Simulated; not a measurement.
Trial structure: CSi, multiplicity 5.

```xyz
2

Si     0.8468    -0.0268    -0.0201
C     -0.8468     0.0268     0.0201
```
Charge 0, spin multiplicity 5.

The numbers are results of B3LYP (VWN5)/def2-TZVP, unrestricted, not measurements.

After 5 energy evaluations the energy has fallen by 62.7 kJ/mol and the intended bonds are there. The end point (C∞v): minimum.

Final geometry:
```xyz
2

Si     0.9791    -0.0310    -0.0232
C     -0.9791     0.0310     0.0232
```

At this level the state lies 183.2 kJ/mol above the end found at multiplicity 3. At the end point <S²> = 6.00. Bonds are judged by distance (1.2 times the sum of covalent radii, 1.32 for bridging hydrogen, 1.5 where pieces are held stiffly; atoms across a flat four-ring of two O, N, S or halogen bridges, and doubly bridged s-block atoms, are not joined).
